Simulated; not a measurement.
A set of 12 reactions (substitution), with CCSD(T)/CBS values in kJ/mol:

```
                                                                      reaction     ΔE
                         `N#CC(F)F` + `OC(F)[SiH3]` → `N#COC(F)[SiH3]` + `FCF`   49.4
                              `C[CH]([AlH2])CO` + H–F → `OCF` + `C[CH2][AlH2]`   15.2
                                          `N#CC(F)F` + HBr → `N#CC(F)Br` + H–F   -2.6
                                     `NC1C[SiH2]1` + H–F → `FC1C[SiH2]1` + NH₃   29.4
                         `C=C[O][AlH][OH]` + CH₃SH → `C=CSC` + `[OH][AlH][OH]`  -33.9
                                           `C#CCCF` + `CCO` → `C#COCC` + `CCF`   55.8
`CCCC(C)CC` + `[OH][Ge]([OH])([F])[Cl]` → `C[O][Ge]([OH])([F])[Cl]` + `CCCCCC`   61.9
                                        `CC/C=C\CC` + HCl → `CC/C=C\Cl` + `CC`   19.0
                                               `C#CCCF` + H–F → `FCCF` + `C#C`   67.2
                         `CC/C=C\CC` + `NC(O)(F)F` → `CNC(O)(F)F` + `C/C=C\CC`   26.5
                                      `FC1(Cl)CO1` + HCl → `ClC1(Cl)CO1` + H–F    0.2
                        `F/C(Br)=C\[SiH3]` + `C=N` → `C=N/C(F)=C/[SiH3]` + HBr  -45.0
```

Computed with an electronic-structure code on PBE0-D4/def2-TZVP structures; ΔE is electronic, products minus reactants. CBS: MP2 limit from def2 TZ/QZ plus the TZ coupled-cluster correction, frozen cores. This one scheme is used for every species. Double bonds are as drawn, so ΔE can hold a change between cis and trans. DFT in def2-TZVPP. B3LYP here is the variant with VWN-RPA as its local correlation; programs differ in this. For Br, Ge outer-core shells are correlated without core-valence functions, which leaves a few kJ/mol of doubt a bond. Scalar relativity is left out up to krypton. One conformer a species, not always the lowest.

(1) Give the mean, mean absolute and largest difference (level minus CCSD(T)/CBS, kJ/mol) for: PBE-D4, r2SCAN-D4, PBE0-D4, B3LYP-D4, ωB97X-V, B2PLYP, PBE, MP2/def2-TZVPP, CCSD/def2-TZVPP, HF/def2-QZVPP, MP2/def2-QZVPP, SCS-MP2/def2-QZVPP, HF/CBS(def2), CCSD/CBS(def2). (An estimate is asked.)

The largest T1 diagnostic in the set is 0.014, for `N#COC(F)[SiH3]` (customary mark 0.02).

CCSD(T)/CBS is a level of theory with its own doubt, and the functionals carry their triple-zeta basis error, so these figures describe this set and don't rank the functionals.

Answers

(1) The program gave:
```json
{"level": "PBE-D4", "mean": "-5.1", "mean absolute": "7.0", "largest": "-14.9"}
{"level": "r2SCAN-D4", "mean": "-4.6", "mean absolute": "9.4", "largest": "-17.6"}
{"level": "PBE0-D4", "mean": "-2.6", "mean absolute": "5.9", "largest": "-11.3"}
{"level": "B3LYP-D4", "mean": "-5.2", "mean absolute": "9.5", "largest": "-17.5"}
{"level": "ωB97X-V", "mean": "-2.7", "mean absolute": "9.3", "largest": "-16.6"}
{"level": "B2PLYP", "mean": "-3.6", "mean absolute": "7.8", "largest": "-18.2"}
{"level": "PBE", "mean": "-5.7", "mean absolute": "9.1", "largest": "-21.3"}
{"level": "MP2/def2-TZVPP", "mean": "1.3", "mean absolute": "3.7", "largest": "9.0"}
{"level": "CCSD/def2-TZVPP", "mean": "0.8", "mean absolute": "4.7", "largest": "11.8"}
{"level": "HF/def2-QZVPP", "mean": "-3.1", "mean absolute": "17.5", "largest": "-35.5"}
{"level": "MP2/def2-QZVPP", "mean": "1.2", "mean absolute": "5.4", "largest": "11.1"}
{"level": "SCS-MP2/def2-QZVPP", "mean": "-0.2", "mean absolute": "1.6", "largest": "4.9"}
{"level": "HF/CBS(def2)", "mean": "-3.1", "mean absolute": "17.5", "largest": "-35.5"}
{"level": "CCSD/CBS(def2)", "mean": "0.5", "mean absolute": "1.8", "largest": "3.9"}
```

Wall-clock times of runs on species here (2 to 23 atoms): PBE-D4/def2-TZVPP single point (39 runs), 0.2 to 6 s each on 2 to 4 threads, plus one NVIDIA H100 GPU for 3 of the runs; r2SCAN-D4/def2-TZVPP single point (39 runs), 0.5 to 9.5 s each on 2 to 4 threads, plus one NVIDIA H100 GPU for 3 of the runs; wB97X-V/def2-TZVPP single point (39 runs), 0.4 to 17 s each on 2 to 4 threads, plus one NVIDIA H100 GPU for 3 of the runs; CCSD(T)/def2-QZVPP single point (10 runs), 0.75 s to 4.8 min each on 2 to 4 threads; CCSD(T)/def2-TZVPP single point (39 runs), 0.25 s to 8.4 min each on 2 to 4 threads, plus one NVIDIA H100 GPU for 5 of the runs; PBE0-D4/def2-TZVP vibrational analysis (29 runs), 1.2 s to 4.2 min each on 2 to 4 threads. They ran on various AMD EPYC, Arm Neoverse and Intel Xeon processors (where recorded). Some hosts and some GPUs were shared, and the program was a development build.
